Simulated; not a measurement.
The palladium ion Pd+, configuration [Ar] 3d10 4s2 4p4 4d9 5p2 (not the ground configuration).

All-electron calculation, Dirac Kohn-Sham, revPBE, spin-unpolarised, spherical densities, point nucleus; open shells fill j = l - 1/2 first. Program: a radial shooting solver on a logarithmic mesh with Libxc functionals.

Energy parts (eV):
total: -137212.109
kinetic: 143329.950
electron-nucleus: -331492.732
Hartree: 54848.376
exchange-correlation: -3897.703

Orbitals (lengths in bohr, moments of r in powers of bohr; r(max) is where P^2 peaks):
orbital  occ.  eigenvalue (eV)   r(max)     <r^2>  small-component weight
1s1/2       2        -24184.44  0.02065  0.001371                2.84e-02
2s1/2       2        -3554.366   0.1169   0.02249                5.91e-03
2p1/2       2        -3298.779  0.09051   0.01685                5.92e-03
2p3/2       4        -3139.333  0.09467   0.01818                5.69e-03
3s1/2       2        -664.0289   0.3419    0.1643                1.65e-03
3p1/2       2        -563.1424   0.3285    0.1601                1.59e-03
3p3/2       4        -535.3355   0.3382    0.1693                1.53e-03
3d3/2       4        -356.8084   0.2807    0.1507                1.42e-03
3d5/2       6        -351.2627   0.2835    0.1535                1.40e-03
4s1/2       2        -110.7619   0.8472    0.9858                4.20e-04
4p1/2       2         -79.1085   0.8859     1.138                3.67e-04
4p3/2       2         -74.4434   0.9097     1.203                3.51e-04
4d3/2       4         -26.0217    1.042     1.988                2.27e-04
4d5/2       5         -25.4313    1.051     2.032                2.23e-04
5p1/2       2          -9.6510    2.683     11.40                4.11e-05
5p3/2       0          -9.2599    2.768     12.08                3.88e-05

The highest occupied level is 5p1/2 at -9.651 eV. Summed over all electrons, <r^2> = 50.56 bohr^2, which gives a Langevin (diamagnetic) susceptibility term of -40 x 10^-6 cm^3/mol.

Run time: the calculation behind this took 0.14 s of wall time on one thread (processor not recorded).
